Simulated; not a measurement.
Values are calculated unless marked as measured or tabulated.
Fm14+, configuration [Hg] 5f5 6p1.

Level of theory: scalar-relativistic Kohn-Sham, PBEsol, spin-polarised, spherical densities, finite nucleus; open shells are filled with parallel spins first (spin-orbit coupling, left out, can overturn this in heavy ions); Fermi nuclear charge, rms radius 5.89 fm (estimated from 0.836 A^(1/3) + 0.57 fm) (a radial shooting solver on a logarithmic mesh with Libxc functionals).

Energy parts (eV):
| part | energy |
|---|---|
| total | -942268.60 |
| kinetic | 1151484.15 |
| electron-nucleus | -2402402.96 |
| Hartree | 323125.07 |
| exchange-correlation | -14474.85 |

Orbitals (lengths in bohr, moments of r in powers of bohr):
| orbital | occ. | eigenvalue (eV) | <r^4> | <1/r> |
|---|---|---|---|---|
| 1s up | 1 | -142785.3 | 1.240e-07 | 143.7 |
| 1s down | 1 | -142785.2 | 1.240e-07 | 143.7 |
| 2s up | 1 | -27810.51 | 0.00001625 | 33.93 |
| 2s down | 1 | -27810.41 | 0.00001625 | 33.93 |
| 2p up | 3 | -22413.75 | 0.00001625 | 26.91 |
| 2p down | 3 | -22413.63 | 0.00001625 | 26.91 |
| 3s up | 1 | -7405.059 | 0.0005713 | 12.40 |
| 3s down | 1 | -7403.936 | 0.0005712 | 12.40 |
| 3p up | 3 | -5934.946 | 0.0007309 | 10.45 |
| 3p down | 3 | -5933.754 | 0.0007308 | 10.45 |
| 3d up | 5 | -4818.394 | 0.0005718 | 9.592 |
| 3d down | 5 | -4817.429 | 0.0005716 | 9.593 |
| 4s up | 1 | -2169.910 | 0.01104 | 5.440 |
| 4s down | 1 | -2169.129 | 0.01104 | 5.439 |
| 4p up | 3 | -1690.785 | 0.01606 | 4.670 |
| 4p down | 3 | -1690.085 | 0.01604 | 4.670 |
| 4d up | 5 | -1265.385 | 0.01967 | 4.213 |
| 4d down | 5 | -1264.600 | 0.01963 | 4.214 |
| 4f up | 7 | -835.7701 | 0.01981 | 3.877 |
| 4f down | 7 | -834.6277 | 0.01973 | 3.878 |
| 5s up | 1 | -700.3195 | 0.1739 | 2.535 |
| 5s down | 1 | -696.9129 | 0.1724 | 2.542 |
| 5p up | 3 | -544.3609 | 0.2847 | 2.168 |
| 5p down | 3 | -540.2031 | 0.2820 | 2.175 |
| 5d up | 5 | -394.8655 | 0.4841 | 1.859 |
| 5d down | 5 | -390.1148 | 0.4791 | 1.866 |
| 6s up | 1 | -291.0569 | 2.346 | 1.243 |
| 6s down | 1 | -285.6683 | 2.380 | 1.239 |
| 5f up | 5 | -251.1685 | 1.087 | 1.493 |
| 5f down | 0 | -245.9167 | 1.089 | 1.499 |
| 6p up | 1 | -239.9397 | 3.931 | 1.074 |
| 6p down | 0 | -235.0699 | 4.043 | 1.065 |

The highest occupied level is 6p up at -239.94 eV. The configuration is held as typed, so some empty levels lie below it. For comparison, the ionisation energy in NIST's Atomic Spectra Database is 276 eV (theoretical). In exact Kohn-Sham theory the highest level is minus the ionisation energy, but local and semilocal functionals leave it too shallow, through self-interaction and a potential that decays too fast; potentials with the right tail come closer. Spin moment in Bohr magnetons: 6.

Cost: the calculation behind this took 0.33 s of wall time on one thread (processor not recorded).
